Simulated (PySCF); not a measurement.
Structure elucidation problem

Molecular formula: C₇H₈. Simulated spectra:

1H NMR (400 MHz, computed): δ 1.71 (ddd, J = 8.9, 5.2, 3.0 Hz, 1H), 1.22 (d, J = 3.0 Hz, 1H), 1.18 (dd, J = 8.9, 5.6 Hz, 1H), 1.14 (m, 1H), 1.07 (t, J = 5.4 Hz, 1H), 0.97 (m, 1H), 0.89 (m, 1H), 0.85 (m, 1H).

13C{1H} NMR (computed): δ 91.0 (C), 71.6 (CH), 19.8 (C), 19.4 (CH2), 11.0 (CH), 10.7 (CH2), 8.5 (CH2).

One conformer, relativity neglected, no solvent. PBE0/pcSseg-1 with gauge-including orbitals; spin–spin couplings from B3LYP/pcJ-1 (without the spin–dipole term); geometry: GFN2-xTB; PySCF 2.14.

δ = σ(ref) − σ, references computed at the same level: 1H and 13C against TMS.

Task: Choose the structure that fits.
A. C#CC#CCCC
B. C=C(C)C1=CC1=C
C. C#C[C@@H]1C[C@@H]1C=C
D. C#C[C@H]1CC12CC2

Result: D. 

The formula gives 4 degrees of unsaturation (2 rings in the answer). 7 carbon signals for 7 carbons: no two carbons are equivalent. Carbon types of the structure: 2 × C, 2 × CH, 3 × CH2, which accounts for all hydrogens. δC 91.0: alkyne carbon; the triple bond shields along its axis, which puts it between sp3 and sp2 carbons. δC 71.6: terminal alkyne carbon; the triple bond shields along its axis, which puts it between sp3 and sp2 carbons. δC 19.8, 19.4, 11.0, 10.7, 8.5: three-membered-ring carbon; carbons of three-membered rings are unusually shielded. δH 1.71, 1.18, 1.14, 1.07, 0.97, 0.89, 0.85: hydrogen on a three-membered-ring carbon. δH 1.22: hydrogen on a terminal alkyne carbon; it lies on the axis of the triple bond, in its shielding cone. The protons at 1.71 and 1.18 share a coupling of 8.9 Hz (vicinal). The protons at 1.18 and 1.07 share a coupling of 5.6 Hz (geminal). The protons at 1.71 and 1.07 share a coupling of 5.2 Hz (vicinal).

The others: C#C[C@@H]1C[C@@H]1C=C has carbons computed at 148.1, 121.0, 89.5, 73.1, 27.4, 19.5, 10.5, with a different DEPT pattern; C#CC#CCCC would give 4 signals for carbon-bound and other non-exchanging H, not 8; C=C(C)C1=CC1=C would give 6 signals for carbon-bound and other non-exchanging H, not 8.

Multiplet labels drop couplings under 1 Hz and merge nearly equal ones. Unscaled 3J(H,H) at this level run about 10 % above measured values. Shifts are as computed. Against solution values, carbons near 30 ppm lie about +3 ppm off and those near 130 ppm about +5 ppm. Of 1211 compounds with measured shifts, 218 miss one by over three times the rms of a fit or turn the order of signals round; such compounds aren't used in these exercises.

Wall times with 15 atoms in the input: PBE0/pcSseg-1 NMR shielding (4 runs), 14 to 47 s each; B3LYP/pcJ-1 indirect spin-spin coupling, 82 s. They ran on one thread of Arm Neoverse V1 or Arm Neoverse V2 (where recorded). The times give a sense of scale, and aren't a controlled comparison. Some hosts were shared with other jobs.
